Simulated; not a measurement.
Values are calculated unless marked as measured or tabulated.
All-electron atom: Mc in [Rn] 5f14 6d10 7s2 7p3 (a chosen configuration; the ground configuration is not known). Code: a radial shooting solver on a logarithmic mesh with Libxc functionals. Model: scalar-relativistic Kohn-Sham, BP86, spin-unpolarised, spherical densities, finite nucleus; Fermi nuclear charge, rms radius 6.1 fm (estimated from 0.836 A^(1/3) + 0.57 fm).

Local quantities along the radius. ELF = 1/(1 + alpha^2) is the electron localisation function; alpha = (tau - tau_W)/tau_unif compares the Pauli kinetic energy density with that of the uniform gas; -r V(r) is the screened charge that the Kohn-Sham potential presents (atomic units); s = |grad rho|/(2 (3 pi^2)^(1/3) rho^(4/3)) is the reduced gradient; 4 pi r^2 rho is in e/bohr. tau is taken from the large components.

r (bohr)     ELF    alpha  -r V(r)       s  4 pi r^2 rho
0.0006014  1.000  0.01137    114.5   1.195         49.71
0.0008282  1.000  0.01475    114.2   1.040         67.96
0.00115    1.000  0.02011    113.9  0.9188         91.14
0.001583   0.999  0.02872    113.5  0.8348         117.4
0.00218    0.998  0.04395    112.9  0.7828         145.0
0.003003   0.995  0.07351    112.2  0.7617         169.4
0.004135   0.981   0.1373    111.1  0.7701         184.1
0.00574    0.920   0.2955    109.8  0.8000         183.0
0.007905   0.691   0.6689    108.0  0.8052         167.5
0.01089    0.383    1.270    105.7  0.6703         152.9
0.01499    0.370    1.304    102.8  0.3958         164.3
0.02065    0.625   0.7752    99.20  0.2875         208.5
0.02843    0.758   0.5652    94.66  0.3730         243.2
0.03947    0.578   0.8542    88.94  0.4820         219.4
0.05436    0.348    1.369    82.22  0.3216         192.3
0.07485    0.603   0.8117    74.50  0.2017         231.6
0.1031     0.645   0.7412    65.72  0.3727         226.7
0.142      0.342    1.388    56.14  0.3024         168.2
0.1971     0.643   0.7459    46.11  0.1992         190.7
0.2714     0.579   0.8524    36.54  0.4711         138.1
0.3737     0.327    1.436    27.68  0.2735         79.32
0.5147     0.651   0.7329    19.79  0.2887         80.13
0.7088     0.475    1.052    13.16  0.4677         48.56
0.9839     0.499    1.001    8.217  0.4416         27.23
1.355      0.557   0.8923    4.905  0.5621         15.51
1.866      0.465    1.073    2.824  0.7528         7.050
2.57       0.395    1.236    1.646  0.9597         2.820
3.539      0.367    1.314    1.029   1.253         1.072
4.912      0.262    1.677   0.6826   2.149        0.3107
6.765      0.057    4.055   0.3850   4.976       0.04874
9.316      0.002    20.25   0.2153   15.08      0.003052

On this mesh the ELF has minima near r = 0.013, 0.054, 0.14, 0.37, 0.83 bohr, which separate the shells, and maxima near 0.028 (0.76), 0.088 (0.69), 0.23 (0.70), 0.51 (0.65), 1.2 (0.56).

The run behind this needed 0.28 s of wall time on one thread of Arm Neoverse N1. The host was shared with other jobs, which can slow a run.
